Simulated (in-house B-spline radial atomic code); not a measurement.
Ionisation energies along the 83-electron series, configuration [Xe] 4f14 5d10 6s2 6p3, as differences of self-consistent energies. Dirac energy differences include first-order Breit, QED and recoil terms. NIST's values go from ground level to ground level; the uncertainty of those that are theory runs from under 0.1 % in few-electron ions to several per cent in heavy many-electron ones. Computed with a radial B-spline atomic code at the basis-set limit: Dirac-Hartree-Fock, average of the configuration, finite nuclei.

| ion | configuration after | ionisation energy (eV) | IE/(q+1)² (eV) | Breit and QED recoil part (eV) | tabulated value (eV) | tabulated kind | computed minus tabulated (eV) |
| --- | --- | --- | --- | --- | --- | --- | --- |
| Bi | [Xe] 4f14 5d10 6s2 6p2 | 7.35 | 7.3513 | -0.0053848 | 7.285516 | measured | 0.07 |
| Po+ | [Xe] 4f14 5d10 6s2 6p2 | 16.45 | 4.1121 | -0.014038 | 19.3 | semi-empirical | -2.85 |
| At2+ | [Xe] 4f14 5d10 6s2 6p2 | 27.08 | 3.009 | -0.024249 | 26.58 | semi-empirical | 0.50 |
| Rn3+ | [Xe] 4f14 5d10 6s2 6p2 | ? | ? | ? | ? | tabulated theory | ? |
| Fr4+ | [Xe] 4f14 5d10 6s2 6p2 | 52.22 | 2.0888 | -0.04879 | 50 | tabulated theory | 2.22 |
| Ra5+ | [Xe] 4f14 5d10 6s2 6p2 | ? | ? | ? | ? | tabulated theory | ? |
| Ac6+ | [Xe] 4f14 5d10 6s2 6p2 | ? | ? | ? | ? | tabulated theory | ? |
| Th7+ | [Xe] 4f14 5d10 6s2 6p2 | 98.41 | 1.5377 | -0.095981 | 95 | tabulated theory | 3.41 |
| Pa8+ | [Xe] 4f14 5d10 6s2 6p2 | 115.90 | 1.4309 | -0.11461 | 111 | tabulated theory | 4.90 |
| U9+ | [Xe] 4f14 5d10 6s2 6p2 | 134.40 | 1.344 | -0.13478 | 128.9 | tabulated theory | 5.50 |

(1) Fill in the row of Rn3+.

(2) Fill in the row of Ra5+.

(3) Fill in the row of Ac6+.

Where a p, d or f electron is removed, the computed value is a mean over both j, so part of the spin-orbit splitting enters the gap to the tabulated one, beside averaging over terms, missing correlation and the tabulated value's own uncertainty.

## Answers

(1) ionisation energy (eV): 39.04; IE/(q+1)² (eV): 2.4402; Breit and QED recoil part (eV): -0.035843; tabulated value (eV): 36.9; computed minus tabulated (eV): 2.14.

(2) ionisation energy (eV): 66.54; IE/(q+1)² (eV): 1.8483; Breit and QED recoil part (eV): -0.063106; tabulated value (eV): 64; computed minus tabulated (eV): 2.54.

(3) ionisation energy (eV): 81.95; IE/(q+1)² (eV): 1.6724; Breit and QED recoil part (eV): -0.07882; tabulated value (eV): 79; computed minus tabulated (eV): 2.95.

Run times: 20 timed runs behind this needed 1.4 to 2.6 s of wall time each (median 1.7 s), on one thread (processor not recorded).
